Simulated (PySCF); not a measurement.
Species: C5H6N2.
Structure used (GFN2-xTB), in Å, numbered top down from 1:
```xyz
13
C5H6N2 angstrom
N      2.1439   -0.3012   -0.0186
C      0.7947   -0.0347   -0.0148
C     -0.1488   -1.0369    0.2212
C     -1.4932   -0.7274    0.1389
C     -1.8602    0.5728   -0.1750
N     -0.9773    1.5324   -0.3983
C      0.3036    1.2406   -0.3203
H      2.7619    0.4889    0.0664
H      2.4447   -1.1338    0.4613
H      0.1794   -2.0391    0.4617
H     -2.2435   -1.4820    0.3194
H     -2.8988    0.8630   -0.2506
H      0.9893    2.0580   -0.5092
```

NICS is the negative of the GIAO shielding at a point without a nucleus: at the ring centre (0) and 1 Å above and below it (1); zz is the component along the ring normal. Level: GIAO PBE0/pcSseg-1 (PySCF, non-relativistic, gas phase) on the GFN2-xTB geometry, one conformer.

Ring bond lengths (Å), with Mayer bond orders in brackets: C2–C3 1.396 (1.34), C3–C4 1.382 (1.46), C4–C5 1.387 (1.39), C5–N6 1.323 (1.46), N6–C7 1.316 (1.53), C7–C2 1.400 (1.28).

**Question.** Give the NICS values of each ring in ppm.

**Answer.** 
```json
{"ring": "C2–C3–C4–C5–N6–C7", "type": "6-membered ring with N; formal bonds all aromatic", "NICS(0)": "-7.3", "NICS(1), two faces": "-10.4 / -10.2", "NICS(1)zz, two faces": "-25.8 / -25.5", "rms pucker (Å)": "0.00", "centre to ring atoms, mean (Å)": "1.37"}
```

**Question.** What do they say, and how far can they be read as aromaticity?

**Answer.** 
- C2–C3–C4–C5–N6–C7: mean NICS(1)zz -25.7 ppm, shielded, aromatic by this magnetic criterion (flat ring, no four-coordinate atom).

**Question.** What does the geometric index give? Use HOMA with the parameters of Krygowski (1993).

**Answer.** 
- C2–C3–C4–C5–N6–C7: HOMA 0.98; the largest term is that of C7–C2, α(R − Ropt)² = 0.04. The geometric and the magnetic index point the same way.

**Question.** At the second NICS(1) probe listed for ring C2–C3–C4–C5–N6–C7, 1 Å off the ring, what do the in-plane components average?

**Answer.** The isotropic value is a third of the trace: (3 × -10.2 − (-25.5))/2 = -2.5 ppm.

The run took 15 s of wall time on Arm Neoverse V2, one thread (shared host). This is the whole shielding run at PBE0/pcSseg-1, SCF included.
